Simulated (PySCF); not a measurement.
## 29Si chemical shifts

Theory: coordinates at the GFN2-xTB level, σ from GIAO-PBE0/pcSseg-1, in PySCF 2.14 (gas phase, non-relativistic Hamiltonian, one computed conformer, averaged over atoms made equivalent by symmetry, fast rotation or ring inversion).

Shieldings were converted by a linear fit to measured shifts: 29Si: δ = 279.94 − 0.822σ (rms 8.9 ppm, 72 shifts, 25.8 ppm with the 6 outliers that the fit left out vs TMS, solution or neat liquid). Occasional misses reach two or three times the rms, and more in compound classes unlike the fitted ones.

(1) Give the 29Si shifts of `CCC[SiH2]O[SiH](O)O`, `C[C@@H](CF)[SiH2][SiH3]`, `O=CO[C@@H]1OCC(=O)C[SiH2]1`, `C#C[Si@H]1C=C(C(C)=O)[SiH2]O1`, `C#C[Si@H](Cl)S/C=C\C`, `C=CC(=C)[Si@@H](P)S[SiH3]`.

(2) Order these by 29Si shift, lowest first.
A. CO[SiH2]CC(Cl)=C=O
B. F[C@@H](Cl)[SiH2]CC(F)(F)F
C. ClC[SiH2]c1cccs1

## Answers

(1) 
```csv
compound,environment,δ (ppm)
[CH3:1][CH2:2][CH2:3][SiH2:4][O:5][SiH:6]([OH:7])[OH:8],"Si4: silicon bonded to C, O, 2 H",-26.0
[CH3:1][CH2:2][CH2:3][SiH2:4][O:5][SiH:6]([OH:7])[OH:8],"Si6: silicon bonded to 3 O, H",-60.5
[CH3:1][C@@H:2]([CH2:3][F:4])[SiH2:5][SiH3:6],"Si5: silicon bonded to C, Si, 2 H",-64.3
[CH3:1][C@@H:2]([CH2:3][F:4])[SiH2:5][SiH3:6],"Si6: silicon bonded to Si, 3 H",-105.3
O=CO[C@@H]1OCC(=O)C[SiH2]1,"silicon bonded to 2 C, 2 H, in a 6-membered ring",-31.7
[CH:1]#[C:2][Si@H:3]1[CH:4]=[C:5]([C:6]([CH3:7])=[O:8])[SiH2:9][O:10]1,"Si9: silicon bonded to C, O, 2 H, in a 5-membered ring",-16.5
[CH:1]#[C:2][Si@H:3]1[CH:4]=[C:5]([C:6]([CH3:7])=[O:8])[SiH2:9][O:10]1,"Si3: silicon bonded to 2 C, O, H, in a 5-membered ring",-27.5
C#C[Si@H](Cl)S/C=C\C,"silicon bonded to C, Cl, S, H",-20.7
[CH2:1]=[CH:2][C:3](=[CH2:4])[Si@@H:5]([PH2:6])[S:7][SiH3:8],"Si5: silicon bonded to C, P, S, H",-13.2
[CH2:1]=[CH:2][C:3](=[CH2:4])[Si@@H:5]([PH2:6])[S:7][SiH3:8],"Si8: silicon bonded to S, 3 H",-52.3
```

(2) C (-47.0 ppm, silicon bonded to 2 C, 2 H), B (-36.8 ppm, silicon bonded to 2 C, 2 H), A (-18.0 ppm, silicon bonded to C, O, 2 H).

Cost: 9 timed runs behind this (PBE0/pcSseg-1 NMR shielding; inputs of 14 to 20 atoms) took 29 to 85 s of wall time each (median 60 s), on one thread of Arm Neoverse N1 or Arm Neoverse V2. The hosts were shared with other jobs.
